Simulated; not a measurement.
Reaction (redistribution): `B[O][GaH2]` + `B[SiH2]COC` → `CO[CH2][GaH2]` + `BO[SiH2]B`

Gas-phase electronic energies from the program, PBE0-D4/def2-TZVP geometries. CCSD(T)/CBS adds triple-zeta CCSD(T) − MP2 to the extrapolated MP2 energy (def2 sets, frozen cores). DFT in def2-TZVPP. For Ga outer-core shells are correlated without core-valence functions, which leaves a few kJ/mol of doubt a bond. Scalar relativity is left out up to krypton. Each species was taken in one conformer, which may not be the lowest.

`B[O][GaH2]`:

Cartesian coordinates in Å:
```
B -0.620 -1.082 0.815
O -0.381 -0.223 -0.174
Ga 0.606 1.100 -0.860
H 0.084 -1.106 1.797
H -1.552 -1.839 0.715
H 0.091 2.527 -0.520
H 1.772 0.623 -1.773
```

`B[SiH2]COC`:

Z-matrix (Å, degrees):
```
Si
C 1 1.891
B 1 2.010 2 112.9
H 1 1.492 2 109.5 3 121.2
H 1 1.493 2 109.5 3 -121.1
O 2 1.406 1 110.0 3 180.0
H 2 1.103 1 109.4 3 57.9
H 2 1.103 1 109.4 3 -57.9
H 3 1.197 1 123.5 2 -0.1
H 3 1.197 1 119.6 2 179.9
C 6 1.401 2 112.6 1 -180.0
H 11 1.099 6 111.4 2 60.5
H 11 1.099 6 111.4 2 -60.5
H 11 1.091 6 107.7 2 -180.0
```

`CO[CH2][GaH2]`:

Z-matrix (Å, degrees):
```
C
O 1 1.403
H 1 1.091 2 107.8
H 1 1.098 2 111.1 3 119.6
H 1 1.099 2 111.1 3 -119.5
C 2 1.419 1 113.1 3 179.9
Ga 6 1.992 2 99.8 1 180.0
H 6 1.099 2 110.7 1 59.7
H 6 1.099 2 110.7 1 -59.7
H 7 1.571 6 119.6 2 85.6
H 7 1.571 6 119.9 2 -90.2
```

`BO[SiH2]B`:

```xyz
10

B     1.662    1.342    0.372
O     0.585    0.911   -0.308
Si   -0.765    0.054    0.159
B    -0.978   -1.671   -0.832
H     1.762    1.117    1.552
H     2.505    1.947   -0.228
H    -0.692   -0.212    1.627
H    -1.942    0.929   -0.101
H    -1.940   -2.344   -0.601
H    -0.197   -2.073   -1.641
```

Q: Is it downhill or uphill in electronic energy at CCSD(T)/CBS, and by how much? (Estimate.)

A: The calculation gave: Downhill: ΔE = -9.1 kJ/mol.

Q: What do these levels give: PBE-D4, PBE0-D4, B2PLYP, HF/def2-TZVPP, MP2/def2-TZVPP, SCS-MP2/def2-TZVPP, CCSD/def2-TZVPP, CCSD(T)/def2-TZVPP, MP2/def2-QZVPP, SCS-MP2/def2-QZVPP, MP2/CBS(def2), CCSD/CBS(def2)? (Best estimate.)

A: Computed: PBE-D4 2.7, PBE0-D4 -1.5, B2PLYP -3.8, HF/def2-TZVPP -9.1, MP2/def2-TZVPP -5.1, SCS-MP2/def2-TZVPP -5.6, CCSD/def2-TZVPP -5.7, CCSD(T)/def2-TZVPP -3.9, MP2/def2-QZVPP -8.1, SCS-MP2/def2-QZVPP -8.2, MP2/CBS(def2) -10.3, CCSD/CBS(def2) -10.9 kJ/mol.

Largest T1 diagnostic among the species: 0.016.

From PBE to PBE0 (25 % exact exchange), in def2-TZVPP and without D4, ΔE moves by −4.3 kJ/mol. In def2-TZVPP, CCSD(T) changes the Hartree–Fock value by +5.2 kJ/mol (the triples alone add +1.8 kJ/mol) and MP2 changes it by +4.0 kJ/mol.

Wall-clock times of runs on species here (7 to 14 atoms): PBE-D4/def2-TZVPP single point (4 runs), 2.2 to 3.4 s each; PBE0-D4/def2-TZVPP single point (4 runs), 2.9 to 3.7 s each; MP2/def2-QZVPP single point (4 runs), 24 to 33 s each; PBE0-D4/def2-TZVP relaxation (4 runs), 32 to 72 s each; CCSD(T)/def2-TZVPP single point (4 runs), 66 s to 4.7 min each; PBE0-D4/def2-TZVP vibrational analysis (3 runs), 1.9 to 2.3 min each. They ran on 2 to 4 threads of various Arm Neoverse processors. The hosts were shared, so the times are rough. The program was a development build.
